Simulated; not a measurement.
**Worked example: the step energy**

An elementary step of CH7ClOSi, closed shell (SiH₃Cl ([SiH3][Cl]) + CH₄O ([CH3][OH]) → CH₅ClOSi ([CH3][O][SiH2][Cl]) + H₂; Si–H, H–O broken or loosened, Si–O, H–H formed or tightened). “Start” and “end” are the PBE0-D4/def2-TZVP structures reached by relaxing down either side of its saddle point, with the molecules still in contact.

Computed with an electronic-structure code (basis: def2-TZVPP and def2-QZVPP); correlated methods freeze the cores.

Energies in eV:

| quantity | end | start |
| --- | --- | --- |
| Hartree–Fock, triple zeta (X = 3) | -23547.89290 | -23547.22099 |
| Hartree–Fock, quadruple zeta (X = 4) | -23548.66756 | -23547.97506 |
| MP2 correlation, X = 3 | -20.55051 | -20.53135 |
| MP2 correlation, X = 4 | -22.22133 | -22.20498 |
| CCSD(T) correlation, X = 3 | -22.76215 | -22.81173 |

Q: Work out the step energy at the basis limit: extrapolate Hartree–Fock as E(X) = E∞ + A exp(−7.88 √X) and the MP2 correlation as E(X) = E∞ + B X^−2.97 (the exponents that Neese and Valeev fitted for def2-TZVPP and QZVPP), then add CCSD(T) − MP2 in triple zeta.

A: Each step is linear, so take the differences first (end − start): Hartree–Fock -0.67191 (X = 3) and -0.69250 (X = 4); MP2 correlation -0.01916 and -0.01635; CCSD(T) correlation 0.04958.
Two points give E∞ = E(4) + w [E(4) − E(3)], with w = 1/(exp(7.88 (2 − √3)) − 1) = 0.1377 for Hartree–Fock and w = 1/((4/3)^2.97 − 1) = 0.7407 for the correlation.
Hartree–Fock: -0.69250 + 0.1377 × (-0.02059) = -0.6953 eV.
MP2 correlation: -0.01635 + 0.7407 × 0.00281 = -0.0143 eV.
CCSD(T) − MP2: 0.04958 − (-0.01916) = 0.0687 eV.
Sum: -0.6953 + (-0.0143) + 0.0687 = -0.6409 eV, or -14.78 kcal/mol. Plain CCSD(T) in triple zeta gives -0.6223 eV, so the larger basis shifts the result by -0.0186 eV.

T1 diagnostic: at most 0.012.

Labels in which every atom is bracketed show which atoms are joined, not bond orders.

For scale, one of the runs: CCSD(T)/def2-TZVPP, 244 basis functions, launched by `dft run in.yaml --threads 4 --pin off --events-out ev --progress --plain --max-ram 9574MiB`. Time: 110 s of wall clock on 4 CPU threads of an Arm Neoverse V1; the host was shared. Peak host memory: 4.7 GiB.
